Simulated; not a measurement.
Species: the thorium ion Th69+. Configuration: [Ar] 3d3. Method: non-relativistic Kohn-Sham, LB94 model potential, spin-polarised, spherical densities, point nucleus; open shells are filled with parallel spins first (spin-orbit coupling, left out, can overturn this in heavy ions); relativity is left out, which matters for an element this heavy; computed with a radial shooting solver on a logarithmic mesh with Libxc functionals.

Unscreened Slater integrals over Kohn-Sham orbitals (eV). They are taken over the spin-up orbitals.

\begin{tabular}{lr}
integral & value \\ \hline
F0(3d,3d) & 183.12 \\
F2(3d,3d) & 95.397 \\
F4(3d,3d) & 61.890 \\
F0(3d,3p) & 165.97 \\
F2(3d,3p) & 78.920 \\
G1(3d,3p) & 79.691 \\
G3(3d,3p) & 54.544 \\
F0(3d,3s) & 159.71 \\
G2(3d,3s) & 55.710 \\
F0(3d,2p) & 229.64 \\
F2(3d,2p) & 74.428 \\
G1(3d,2p) & 71.945 \\
G3(3d,2p) & 41.732 \\
F0(3p,3p) & 156.09 \\
F2(3p,3p) & 78.594 \\
F0(3p,3s) & 150.94 \\
G1(3p,3s) & 95.602 \\
F0(3p,2p) & 205.58 \\
F2(3p,2p) & 53.580 \\
G0(3p,2p) & 20.772 \\
G2(3p,2p) & 23.254 \\
F0(3s,3s) & 146.82 \\
F0(3s,2p) & 192.38 \\
G1(3s,2p) & 19.939 \\
F0(2p,2p) & 420.41 \\
F2(2p,2p) & 202.00 \\
\end{tabular}

Derived for the open shells (J is the average intra-shell exchange parameter used in DFT+U). 3d: Racah B = F2/49 - 5 F4/441 = 1.245 eV, C = 35 F4/441 = 4.912 eV, C/B = 3.94, F4/F2 = 0.649, J = (F2 + F4)/14 = 11.23 eV.

Cost: the calculation behind this took 0.1 s of wall time on one thread (processor not recorded).
